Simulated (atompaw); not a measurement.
**Pseudopotential generation for tungsten: PAW (atompaw), PBEsol, scalar-relativistic.**

tungsten (W), PAW, made with atompaw 4.2.0.5 (PBEsol, scalar-relativistic). Core [Xe] 4f14, reference 5d4 6s1 6p0 (charge +1). Waves: 6s (bound): rc 3.00 bohr; 6s channel at 0.65 Ry: rc 3.00 bohr; 6p (bound, empty): rc 3.00 bohr; 6p channel at -0.1 Ry: rc 3.00 bohr; 5d (bound): rc 2.30 bohr; 5d channel at 0.2 Ry: rc 3.00 bohr. Local part: troulliermartins scheme with l = 3 at 0 Ry, radius 2.40 bohr. Core correction: smooth core density matched at 2.80 bohr. Augmentation charge: besselshape compensation charge, radius 2.20 bohr; PAW radius 3.00 bohr; waves and projectors: modrrkj vanderbiltortho.

All-electron outer shells of the reference configuration (PBEsol, scalar-relativistic, ld1.x):

```csv
shell,level (eV),outermost node (bohr),outermost maximum (bohr)
4f,-40.74,–,0.43
6s,-12.22,1.28,2.58
5d,-11.77,0.63,1.49
6p,-6.78,1.52,3.31
```

Problem. Does the generator finish with these settings?

Solution. No. atompaw 4.2.0.5 stopped with "atompaw: The overlap operator has at least one negative eigenvalue!": the overlap operator built from these waves and projectors is not positive definite.

Timing: the atompaw run behind this lasted 11 s of wall time on one thread (processor not recorded). Command: `atompaw < W.input > W.log`.
